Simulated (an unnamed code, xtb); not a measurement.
One start, two levels: [Al(Et)2]+ (intended: SMILES C[CH2][Al+][CH2]C), all coordinates scaled by 1.25.

```xyz
15

Al     0.0607     0.0967     0.2592
C      1.2363     2.0568    -0.6970
C      2.9218     1.5634    -1.5188
H      1.4663     2.9931     0.2910
H      0.4298     2.6699    -1.6355
H      2.7437     0.6785    -2.5391
H      3.7743     1.0048    -0.6149
H      3.5176     2.6763    -2.0262
C     -1.1104    -1.8598     1.2267
C     -3.0369    -1.7373     1.0465
H     -0.7815    -1.9701     2.5635
H     -0.6651    -3.0173     0.6188
H     -3.4160    -1.6761    -0.2603
H     -3.5294    -0.6395     1.6858
H     -3.6112    -2.8392     1.6001
```
Charge +1, spin multiplicity 1.

With GFN2-xTB (xtb 6.7.1) the first stationary point (minimum) lies 1154.9 kJ/mol below the start; the intended bonds are there; point group C2.

Task: What does PBE0/def2-TZVP, restricted in the unnamed code give from the same start?

Result: The same connectivity: the first stationary point (very flat minimum (lowest mode 3 cm⁻¹; its symmetry is not resolved)) lies 1262.8 kJ/mol below the start; the intended bonds are there; point group C2.
Bond lengths (Å): Al1–C2 1.927, Al1–C9 1.927, C2–C3 1.536, C2–H4 1.097, C2–H5 1.097, C3–H6 1.091, C3–H7 1.091, C3–H8 1.091, C9–C10 1.536, C9–H11 1.097, C9–H12 1.097, C10–H13 1.091, C10–H14 1.091, C10–H15 1.091; angles (°): C2–Al1–C9 179.3, Al1–C2–C3 114.7, Al1–C2–H4 106.6, Al1–C2–H5 106.5, C3–C2–H4 111.3, C3–C2–H5 111.3, H4–C2–H5 105.8, C2–C3–H6 112.3, C2–C3–H7 112.4, C2–C3–H8 109.2, H6–C3–H7 108.2, H6–C3–H8 107.2, H7–C3–H8 107.2, Al1–C9–C10 114.7 (the first ones only). PBE0: Another start, with the positions of Al1 and C9 exchanged, ends 16.16 kJ/mol lower at this level as a different isomer, the methyl(propyl)aluminium cation (bonds 2 Al–C, 2 C–C, 10 C–H; C1). Bonds are judged by distance (1.2 times the sum of covalent radii, 1.32 for bridging hydrogen, 1.5 where pieces are held stiffly; atoms across a flat four-ring of two O, N, S or halogen bridges, and doubly bridged s-block atoms, are not joined).
